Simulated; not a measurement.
Reactions of `[CH3][AlH][O][SiH2][SiH3]`.

Gas-phase electronic energies from the program, PBE0-D4/def2-TZVP geometries. CCSD(T)/CBS is the MP2 limit (def2-TZVPP, def2-QZVPP) plus CCSD(T) − MP2 in def2-TZVPP, frozen cores. This one scheme is used for every species. DFT in def2-TZVPP. For Se outer-core shells are correlated without core-valence functions, which leaves a few kJ/mol of doubt a bond. Scalar relativity is left out up to krypton. One conformer a species, not always the lowest. Close contacts that the SMILES don't draw, and that count in the energies: H···Al 1.94 Å in `B[Se][AlH][CH3]`.

```tsv
reaction	CCSD(T)/CBS(def2) (eV)
`[CH3][AlH][O][SiH2][SiH3]` + `[NH2][AlH2]` → `[AlH2][NH][SiH2][SiH3]` + `[CH3][AlH][OH]`	0.56
`[CH3][AlH][O][SiH2][SiH3]` + `B[SeH]` → `B[Se][SiH2][SiH3]` + `[CH3][AlH][OH]`	?
`[CH3][AlH][O][SiH2][SiH3]` + `CO[SiH2]S` → `CO[SiH2]S[SiH3]` + `[CH3][AlH][O][SiH3]`	?
`[CH3][AlH][O][SiH2][SiH3]` + NH₃ → `N[SiH2][SiH3]` + `[CH3][AlH][OH]`	0.68
`[CH3][AlH][O][SiH2][SiH3]` + `C#CO` → `C#C[O][AlH][CH3]` + `O[SiH2][SiH3]`	0.06
`[CH3][AlH][O][SiH2][SiH3]` + `C#CO` → `OC#C[SiH3]` + `[CH3][AlH][O][SiH3]`	-0.51
`[CH3][AlH][O][SiH2][SiH3]` + `C=C[SiH3]` → `C=C([SiH3])[SiH2][SiH3]` + `[CH3][AlH][OH]`	?
`[CH3][AlH][O][SiH2][SiH3]` + H₂ → `[CH3][AlH][O][SiH3]` + SiH₄	-0.25
`[CH3][AlH][O][SiH2][SiH3]` + NH₃ → `[NH2][AlH][O][SiH2][SiH3]` + CH₄	-1.03
`[CH3][AlH][O][SiH2][SiH3]` + `B[SeH]` → `B[Se][AlH][CH3]` + `O[SiH2][SiH3]`	0.40
```

Question: Fill in the missing values. (Estimate.)

Answer: The calculation gave: `[CH3][AlH][O][SiH2][SiH3]` + `B[SeH]` → `B[Se][SiH2][SiH3]` + `[CH3][AlH][OH]`: +0.42 eV; `[CH3][AlH][O][SiH2][SiH3]` + `CO[SiH2]S` → `CO[SiH2]S[SiH3]` + `[CH3][AlH][O][SiH3]`: -0.77 eV; `[CH3][AlH][O][SiH2][SiH3]` + `C=C[SiH3]` → `C=C([SiH3])[SiH2][SiH3]` + `[CH3][AlH][OH]`: +0.99 eV.

Largest T1 diagnostic: 0.014, for `B[Se][AlH][CH3]`.

Wall-clock times of runs on species here (2 to 15 atoms): PBE0-D4/def2-TZVPP single point (22 runs), 0.05 to 7.5 s each on 2 to 4 threads, plus one NVIDIA H100 GPU for one of the runs; PBE0-D4/def2-TZVP vibrational analysis (16 runs), 0.15 s to 3.7 min each on 2 to 4 threads, plus one NVIDIA H100 GPU for one of the runs. They ran on various AMD EPYC, Arm Neoverse and Intel Xeon processors (where recorded). Some hosts and some GPUs were shared with other jobs. The program was a development build.
